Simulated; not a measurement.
Ti3+, configuration [Ne] 3s1 3p6 3d1 4d1 (not the ground configuration).

All-electron calculation, non-relativistic Kohn-Sham, TASK exchange with Perdew-Wang LDA correlation, spin-polarised, spherical densities, point nucleus; open shells are filled with parallel spins first; meta-GGA in the generalised Kohn-Sham scheme. Program: a radial shooting solver on a logarithmic mesh with Libxc functionals.

Energy parts (Ry):
total: -1687.96448
kinetic: 1685.73614
electron-nucleus: -3936.12732
Hartree: 642.37088
exchange-correlation: -79.94418

Orbitals (lengths in bohr, moments of r in powers of bohr; <r^-3> diverges for s and p1/2):
| orbital | occ. | eigenvalue (Ry) | <r^-3> |
|---|---|---|---|
| 1s up | 1 | -360.7970 | - |
| 1s down | 1 | -360.7509 | - |
| 2s up | 1 | -43.36075 | - |
| 2s down | 1 | -43.26849 | - |
| 2p up | 3 | -36.80964 | 258.7 |
| 2p down | 3 | -36.72615 | 259.4 |
| 3s up | 1 | -8.14476 | - |
| 3p up | 3 | -6.30267 | 33.43 |
| 3p down | 3 | -6.01178 | 32.13 |
| 3d up | 1 | -3.38028 | 3.163 |
| 4d up | 1 | -1.16545 | 0.3119 |

The highest occupied level is 4d up at -15.857 eV. Spin moment in Bohr magnetons: 3. Virial ratio -V/T = 2.00132. Summed over all electrons, <r^2> = 26.44 bohr^2, which gives a Langevin (diamagnetic) susceptibility term of -20.9 x 10^-6 cm^3/mol. The electron density at the nucleus is 7087 e/bohr^3. The density falls to 0.001 e/bohr^3 at r = 4.47 bohr. The spin density at the nucleus is 41.44 e/bohr^3 (1s 0.60, 2s -0.63, 3s 41.47), a Fermi contact field of 2.17e+03 T.

Empty levels of this run are not shown, since the potential may be unsettled where no density lies.

Time and hardware: the calculation behind this took 0.09 s (wall time) on one thread (processor not recorded).
